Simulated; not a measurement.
All-electron atom: the potassium ion K2+ in [Ne] 3s2 3p5. All-electron calculation, scalar-relativistic Kohn-Sham, r2SCAN, spin-unpolarised, spherical densities, finite nucleus; meta-GGA in the generalised Kohn-Sham scheme; Fermi nuclear charge, rms radius 3.4349 fm. Program: a radial shooting solver on a logarithmic mesh with Libxc functionals.

Normalised radial functions P(r) = r R(r), r in bohr:

r,3p
0.005578,0.0023
0.007147,0.0036
0.009159,0.0058
0.01174,0.0092
0.01516,0.0148
0.01943,0.0232
0.0249,0.0360
0.0319,0.0552
0.04088,0.0831
0.05239,0.1223
0.06714,0.1748
0.08603,0.2408
0.1102,0.3164
0.1413,0.3909
0.181,0.4440
0.232,0.4467
0.2997,0.3621
0.384,0.1735
0.4921,-0.1112
0.6306,-0.4466
0.8081,-0.7467
1.036,-0.9122
1.327,-0.8857
1.701,-0.6948
2.179,-0.4338
2.793,-0.2076
3.579,-0.0722
4.586,-0.0170
5.877,-0.0024

3p: eigenvalue -39.740 eV, 1 radial node at r = 0.450 bohr, <r> = 1.35 bohr, 90 % of the charge inside 2.07 bohr.

Cost: the run behind this took 0.09 s of wall time on one thread of Arm Neoverse N1. The host was shared, so the time is rough.
